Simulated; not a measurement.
Exchange energies: the exact (Fock) value of the Kohn-Sham orbitals and density-functional approximations, as 100 (|E| - |E exact|)/|E exact|, negative where the magnitude is too small. Species: Ac3+ [Rn]; No [Rn] 5f14 7s2. Calculated with a radial shooting solver on a logarithmic mesh with Libxc functionals: non-relativistic Kohn-Sham, r2SCAN, spin-polarised, spherical densities, point nucleus; meta-GGA in the generalised Kohn-Sham scheme. Every spin shell is full or empty, so the densities are truly spherical. Functionals are evaluated on that one density, not self-consistently.

functional,Ac3+,No
exact (hartree),-407.967,-511.803
LDA,-3.69,-3.37
PBE,-0.39,-0.30
revPBE,-0.31,-0.23
OPTX,+1.95,+2.21
AM05,-3.51,-3.21
G96,+0.42,+0.51
Tao-Mo,-0.88,-0.79
TASK,-1.78,-1.64

Of two timed runs behind this, the shorter needed 0.25 s of wall time and the longer 0.32 s, on one thread (processor not recorded).
